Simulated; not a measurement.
C₃H₁₂BNSi (`BN(C)[SiH](C)C`) at its PBE0-D4/def2-TZVP geometry, where that method's forces vanish. The species carries charge 0 and has multiplicity 1.

```xyz
18

B    -1.8686    0.7207   -0.6104
N    -0.4984    0.5253   -0.7668
C     0.1362    0.6715   -2.0717
Si    0.5857    0.0759    0.5496
C     1.2414   -1.6497    0.2639
C    -0.2463    0.2105    2.2073
H    -2.3714    0.5880    0.4682
H    -2.5340    1.0206   -1.5639
H     0.5628   -0.2754   -2.4175
H    -0.5990    1.0017   -2.8061
H     0.9462    1.4069   -2.0342
H     1.7309    1.0316    0.4770
H     0.4289   -2.3808    0.2871
H     1.7499   -1.7378   -0.6989
H     1.9607   -1.9180    1.0424
H    -1.0612   -0.5087    2.3102
H    -0.6525    1.2101    2.3723
H     0.4887    0.0076    2.9916
```

What forces (eV/Å) does PBE-D4/def2-TZVPP give on these atoms? (Estimate.)

The calculation gave: 
```
B1  -0.263  0.032  0.057
N2  -0.055  0.020 -0.024
C3   0.069  0.018 -0.118
Si4  0.130 -0.036  0.182
C5  -0.010  0.031 -0.006
C6   0.021  0.003 -0.026
H7  -0.048 -0.012  0.107
H8  -0.058  0.029 -0.102
H9   0.096 -0.189 -0.076
H10 -0.151  0.067 -0.155
H11  0.172  0.142  0.000
H12  0.117  0.103 -0.015
H13 -0.149 -0.141  0.005
H14  0.100 -0.026 -0.183
H15  0.135 -0.055  0.143
H16 -0.157 -0.132  0.022
H17 -0.082  0.185  0.037
H18  0.134 -0.038  0.151
```

Wall-clock times of runs on this molecule (18 atoms): PBE-D4/def2-TZVPP single point, 4.5 s; PBE0-D4/def2-TZVPP single point, 6 s; PBE0-D4/def2-TZVP relaxation, 44 s. They ran on 4 threads of Arm Neoverse V2. The hosts were shared, and the program was a development build.
